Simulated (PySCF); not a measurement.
A series of derivatives of CC(=O)N[SiH2]C#N

Parent skeleton `[CH3:1][C:2](=[O:3])[NH:4][SiH2:5][C:6]#[N:7]`; one hydrogen on atom 4 is replaced by X. Hydrogens on one atom are averaged.

All values are calculated (PySCF 2.14): geometry from GFN2-xTB, GIAO PBE0/pcSseg-1 shieldings. In vacuum, a single conformation, non-relativistic Hamiltonian, rapidly exchanging positions averaged.

References, each an isolated molecule treated in the same way: ¹³C (186.93 ppm), ²⁹Si (349.16 ppm), ¹H (31.72 ppm) against TMS; ¹⁷O (336.08 ppm) vs H2O; NH3 for ¹⁵N (267.73 ppm).

Parent (X = H): C1 23.3, C2 180.5, O3 467.3, N4 122.1, Si5 -81.3, C6 123.3, N7 357.1, H(C1) 2.19, H(Si5) 4.71 ppm. Effects are Δδ = δ(X) − δ(H), positive for deshielding.

(1) Give Δδ (ppm) for X = allyl, cPr, CH3, C2H5, nPr, iPr, vinyl.

(2) Which position responds most, and to which substituents?

Results:

(1) 
| X | SMILES | C1 | C2 | O3 | N4 | Si5 | C6 | N7 | H(C1) | H(Si5) |
| --- | --- | --- | --- | --- | --- | --- | --- | --- | --- | --- |
| allyl | C=CCN([SiH2]C#N)C(C)=O | -3.2 | +2.8 | -11.7 | +22.3 | -1.5 | +0.7 | -3.9 | +0.10 | -0.07 |
| cPr | CC(=O)N([SiH2]C#N)C1CC1 | -1.0 | +6.6 | -8.2 | +25.2 | -0.1 | +1.0 | -3.7 | +0.13 | +0.02 |
| CH3 | CC(=O)N(C)[SiH2]C#N | -3.2 | +4.8 | -11.1 | +8.2 | +3.7 | +0.6 | -3.1 | +0.06 | -0.06 |
| C2H5 | CCN([SiH2]C#N)C(C)=O | -3.6 | +3.2 | -12.6 | +25.4 | -1.5 | +1.1 | -4.1 | +0.06 | -0.03 |
| nPr | CCCN([SiH2]C#N)C(C)=O | -3.6 | +3.3 | -13.6 | +24.8 | -0.9 | +1.3 | -4.6 | +0.05 | -0.03 |
| iPr | CC(=O)N([SiH2]C#N)C(C)C | -3.0 | +2.4 | -23.2 | +39.5 | -16.7 | +1.4 | -5.3 | +0.03 | +0.04 |
| vinyl | C=CN([SiH2]C#N)C(C)=O | -2.2 | +2.3 | +2.2 | +45.5 | -2.4 | +0.3 | -1.8 | +0.09 | +0.22 |

(2) N4: from +8.2 ppm with CH3 to +45.5 ppm with vinyl.

Unscaled 17O shifts of doubly bonded oxygen tend to come out too high, by tens of ppm or more. Experimental scales use liquid or dissolved standards, which lie at an offset from isolated H2O (liquid H2O: subtract about 36 ppm) and NH3 (liquid NH3: subtract about 20 ppm). Unscaled 15N shifts of sp2 nitrogen come out 20 to 40 ppm too high even then.

Timing: 8 timed runs behind this (PBE0/pcSseg-1 NMR shielding; inputs of 13 to 22 atoms) took 35 s to 1.9 min of wall time each (median 94 s), on one thread of Arm Neoverse N1. The hosts were shared with other jobs, which can slow a run.
